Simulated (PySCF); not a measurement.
Method: TPSSh-D3(BJ)/def2-TZVP // PBE-D3(BJ)/def2-SVP in PySCF. All species are isolated molecules in the gas phase. One relaxed conformer stands for a flexible species; it need not be the lowest. 

Reference species: [Zr(OH)4(O(CH3)2)] (neutral, multiplicity 1).

```yaml
HOMO–LUMO gap: 6.99 eV
```

Changed species: [Zr(OH)4(pyridine)] (adduct with pyridine; the reference has adduct with O(CH3)2).

Task: Predict the effect on the HOMO–LUMO gap.

Result: the HOMO–LUMO gap falls by 1.85 eV, to 5.14 eV.
